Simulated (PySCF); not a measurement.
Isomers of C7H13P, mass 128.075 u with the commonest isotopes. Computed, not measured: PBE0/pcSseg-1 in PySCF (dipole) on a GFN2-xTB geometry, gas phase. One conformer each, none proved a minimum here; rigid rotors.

Question: Order these by rotational constant C, smallest first.
A. `[CH2:1]=[CH:2][CH2:3][P:4]([CH3:5])[CH:6]1[CH2:7][CH2:8]1` with C1–C2–C3–P4 111°, C2–C3–P4–C5 -73°, C3–P4–C6–C7 -94°
B. `[CH2:1]1[CH2:2][CH:3]2[CH2:4][CH2:5][CH2:6][P:7]2[CH2:8]1` with C8–C1–C2–C3 -50°, C1–C2–C3–C4 -80°, C2–C3–C4–C5 138°, C3–C4–C5–C6 -45°
C. `[CH3:1][CH2:2][CH2:3][CH2:4][P:5]1[CH:6]=[C:7]1[CH3:8]` with C1–C2–C3–C4 -64°, C2–C3–C4–P5 81°, C3–C4–P5–C6 49°
D. `C1CP2CCC1CC2`
E. `C=[P@]12CC[C@H](CC1)C2`

Answer: A (808.4 MHz), C (865.1 MHz), B (1373 MHz), E (1476 MHz), D (1865 MHz).

Question: Order these by out-of-plane moment Σ m c² = (Ia + Ib − Ic)/2, smallest first.
A. `[CH2:1]=[CH:2][CH2:3][P:4]([CH3:5])[CH:6]1[CH2:7][CH2:8]1` with C1–C2–C3–P4 111°, C2–C3–P4–C5 -73°, C3–P4–C6–C7 -94°
B. `[CH3:1][CH2:2][CH2:3][CH2:4][P:5]1[CH:6]=[C:7]1[CH3:8]` with C1–C2–C3–C4 -64°, C2–C3–C4–P5 81°, C3–C4–P5–C6 49°
C. `[CH2:1]1[CH2:2][CH:3]2[CH2:4][CH2:5][CH2:6][P:7]2[CH2:8]1` with C8–C1–C2–C3 -50°, C1–C2–C3–C4 -80°, C2–C3–C4–C5 138°, C3–C4–C5–C6 -45°
D. `C1CP2CCC1CC2`
E. `C1C[C@H]2CC[P@]1(=C)C2`

Answer: A (30.66 u·Å²), B (53.24 u·Å²), C (55.35 u·Å²), E (65.08 u·Å²), D (114.07 u·Å²).

Question: Order these by radius of gyration √(Σ m r²/M), largest first.
A. `[CH2:1]=[CH:2][CH2:3][P:4]([CH3:5])[CH:6]1[CH2:7][CH2:8]1` with C1–C2–C3–P4 111°, C2–C3–P4–C5 -73°, C3–P4–C6–C7 -94°
B. `[CH2:1]1[CH2:2][CH:3]2[CH2:4][CH2:5][CH2:6][P:7]2[CH2:8]1` with C8–C1–C2–C3 -50°, C1–C2–C3–C4 -80°, C2–C3–C4–C5 138°, C3–C4–C5–C6 -45°
C. `C=[P@]12CC[C@H](CC1)C2`
D. `[CH3:1][CH2:2][CH2:3][CH2:4][P:5]1[CH:6]=[C:7]1[CH3:8]` with C1–C2–C3–C4 -64°, C2–C3–C4–P5 81°, C3–C4–P5–C6 49°
E. `C1CC2CCP1CC2`

Answer: A (2.263 Å), D (2.231 Å), B (1.818 Å), C (1.784 Å), E (1.734 Å).

```tsv
SMILES	point group	Ia (u·Å²)	Ib (u·Å²)	Ic (u·Å²)	κ	μa (D)	μb (D)	μc (D)
C=[P@]12CC[C@H](CC1)C2	Cs	179.86	292.72	342.42	-0.62	3.25	0.01	0.75
C1CC2CCCP2C1	C1	194.35	284.34	367.99	-0.34	0.13	0.99	1.15
CCCCP1C=C1C	C1	139.59	551.06	584.17	-0.96	0.79	1.29	0.97
C1CP2CCC1CC2	C3	228.20	270.99	271.04	-1.00	1.54	0.00	0.00
C=CCP(C)C1CC1	C1	132.26	554.18	625.12	-0.93	0.35	0.04	1.12
```

Time and hardware: 5 timed runs behind this (PBE0/pcSseg-1 NMR shielding; inputs of 21 atoms) took 53 s to 2.3 min of wall time each (median 79 s), on one thread of Arm Neoverse N1 (where recorded). Some hosts were shared with other jobs, which can slow a run.
